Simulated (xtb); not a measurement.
The aim was a calculation of FNa, singlet, at a GFN2-xTB geometry (such geometries of metal compounds can be far from the true shape), atoms displaced at random by about 0.06 Å a coordinate with GFN2-xTB run with xtb.

Here is a job for xtb.
```
$ xtb mol.xyz --gfn 2 --chrg 0 --uhf 0 --opt --alpb acettone --json

# file mol.xyz
2

Na     0.09322686     0.00986557    -0.76072289
F     -0.00436217     0.07060363     0.94614135
```

It wrote (shortened):

```
   ID    Z sym.   atoms
    1   11 Na     1
    2    9 F      2

           -------------------------------------------------
          |                Calculation Setup                |
           -------------------------------------------------

########################################################################
[ERROR] Program stopped due to fatal error
-2- Could not setup defaults
-1- solv_model_loadInternalParam: solvent: 'acettone' is not parametrized
########################################################################
```

### Question
What went wrong, and how is it mended?

### Answer
The solvent name is misspelt. The program stops before any SCF cycle: `-1- solv_model_loadInternalParam: solvent: 'acettone' is not parametrized`. Mend: a solvent from the ALPB list, or none as in the mended run.
```diff
-$ xtb mol.xyz --gfn 2 --chrg 0 --uhf 0 --opt --alpb acettone --json
+$ xtb mol.xyz --gfn 2 --chrg 0 --uhf 0 --opt --json
```
The mended run converges to -5.00309 Eh.
